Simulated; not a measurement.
Values are calculated unless marked as measured or tabulated.
Q: These are the eigenvalues of the occupied orbitals of an atom or ion with whole-number occupations (eV). Level of theory: scalar-relativistic Kohn-Sham, LDA (Slater exchange, Perdew-Wang correlation), spin-polarised, spherical densities, finite nucleus; Fermi nuclear charge, rms radius of each element as measured or else 0.836 A^(1/3) + 0.57 fm (a radial shooting solver on a logarithmic mesh with Libxc functionals).

1s down: -157592.5
1s up: -157592.5
2s up: -31018.08
2s down: -31018.07
2p up: -24467.38
2p down: -24467.37
3s up: -8172.725
3s down: -8172.543
3p up: -6402.566
3p down: -6402.372
3d up: -5150.035
3d down: -5149.875
4s up: -2270.018
4s down: -2269.883
4p up: -1694.910
4p down: -1694.785
4d up: -1217.867
4d down: -1217.729
4f up: -747.7841
4f down: -747.5948
5s up: -584.0288
5s down: -583.5086
5p up: -396.3827
5p down: -395.7580
5d up: -229.1581
5d down: -228.4816
6s up: -134.6082
6s down: -134.0947
6p up: -88.3489
6p down: -87.9956
5f up: -76.0076
5f down: -75.3734

Which element is it, and in what charge state? The configuration may be excited. Open shells, if any, are filled with parallel spins first.

A: Z = 104, rutherfordium, charge +5: Rf5+ in [Rn] 5f13. The list shows which subshells hold electrons but not how many an open one holds; the 1s level, -5791.4 hartree, gives Z - s = 107.6 by -(Z - s)^2/2, which with screening and relativity narrows Z to a few neighbours, and the depths of the outer levels then fix element, charge and occupations together.

The run behind this took 0.43 s of wall time on one thread (processor not recorded).
